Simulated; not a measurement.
Reactions of CH6BFO2Si, SMILES `CO[SiH2]B(O)F`.

Computed with an electronic-structure code on PBE0-D4/def2-TZVP structures; ΔE is electronic, products minus reactants. CCSD(T)/CBS adds triple-zeta CCSD(T) − MP2 to the extrapolated MP2 energy (def2 sets, frozen cores). This one scheme is used for every species. Elements past krypton have def2 core potentials. For Te outer-core shells are correlated without core-valence functions, which leaves a few kJ/mol of doubt a bond. One conformer a species, not always the lowest.

(1) Order these by ΔE at CCSD(T)/CBS, lowest first. (Best estimate.)
A. `CO[SiH2]B(O)F` + `OBN[SiH2]O` → `OBB(O)F` + `CO[SiH2]N[SiH2]O`
B. `CO[SiH2]B(O)F` + CH₃SH → `CO[SiH2]SC` + `OBF`
C. `CO[SiH2]B(O)F` + `N[SiH2][SiH3]` → `OB(F)[SiH2][SiH3]` + `CO[SiH2]N`
D. `CO[SiH2]B(O)F` + silanol → `CO[SiH2]O[SiH3]` + `OBF`
E. `CO[SiH2]B(O)F` + `B1[NH][AlH][SiH2]1` → `C[N]1B[SiH2][AlH]1` + `O[SiH2]B(O)F`
F. `CO[SiH2]B(O)F` + CH₃SH → `CSB(O)F` + `CO[SiH3]`
G. `CO[SiH2]B(O)F` + `OC(F)[TeH]` → `COC(F)[TeH]` + `O[SiH2]B(O)F`

Largest T1 diagnostic: 0.015, for `B1[NH][AlH][SiH2]1`.

Results:

(1) D (-153.2 kJ/mol), B (-94.1 kJ/mol), F (-79.2 kJ/mol), C (-32.4 kJ/mol), E (-15.7 kJ/mol), G (+2.3 kJ/mol), A (+38.2 kJ/mol).

Wall times of runs on species here: PBE0-D4/def2-TZVP vibrational analysis (14 runs), 7.5 s to 3.3 min each. They ran on 2 to 4 threads of various AMD EPYC, Arm Neoverse and Intel Xeon processors (where recorded), plus one NVIDIA H100 GPU for one of the runs. Some shared hosts and GPUs; development build.
